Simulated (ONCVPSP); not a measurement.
## osmium (Os): ONCV pseudisation with BLYP, scalar-relativistic reference atom.

- Element: Os (Z = 76)
- Generator: ONCVPSP 4.0.1
- Type: optimised norm-conserving Vanderbilt (ONCV)
- Functional: BLYP
- Relativity: scalar-relativistic
- Frozen core: [Kr] 4d10 4f14
- Valence charge: 16
- Reference configuration: 5s2 5p6 5d7 6s1
- Partial waves: 5s+6s: rc 1.70 bohr, ncon 4, nbas 8, qcut 7 1/bohr, 2 projectors; 5p: rc 1.55 bohr, ncon 4, nbas 8, qcut 10.7 1/bohr, 2 projectors, debl 1.8 Ha; 5d: rc 2.00 bohr, ncon 4, nbas 9, qcut 7.5 1/bohr, 1 projector
- Local potential: polynomial inside 1.30 bohr (lpopt 5, dvloc0 4 Ha)
- Core correction: Teter function fitted to the true core (icmod 2), fcfact 0.6

All-electron outer shells of the reference configuration (BLYP, scalar-relativistic, ld1.x):

```
shell  level (eV)  outermost node (bohr)  outermost maximum (bohr)
   5s      -89.14                   0.51                      0.91
   4f      -49.40                      –                      0.40
   5p      -48.52                   0.55                      1.03
   6s       -5.40                   1.21                      2.54
   5d       -4.60                   0.60                      1.38
```

(1) Estimate the cutoffs (Ha) at which the residual kinetic energy of the hardest occupied pseudo-wave falls to 1 and 0.1 mHa per electron.

(2) What does a ghost test show?

(3) Which valence shell sets the plane-wave cutoff?

(4) Tests: 5s2 5p6 5d6 6s2; 5s2 5p6 5d6 6s1; 5s2 5p6 5d6 6s0; 5s2 5p6 5d7 6s0. Which has the largest error in its energy relative to the reference configuration, and how large is it?

Results:

(1) 33 Ha and 40 Ha.

(2) No bound ghost flagged; no localised positive-energy state flagged.

(3) 5p: 33 Ha for 1 mHa per electron, against 18 Ha for 5s.

(4) 5s2 5p6 5d7 6s0, with -4.7 meV (all-electron minus pseudo) on +8.74 eV.

The ONCVPSP run behind this took 4.2 s of wall time on one thread (processor not recorded).
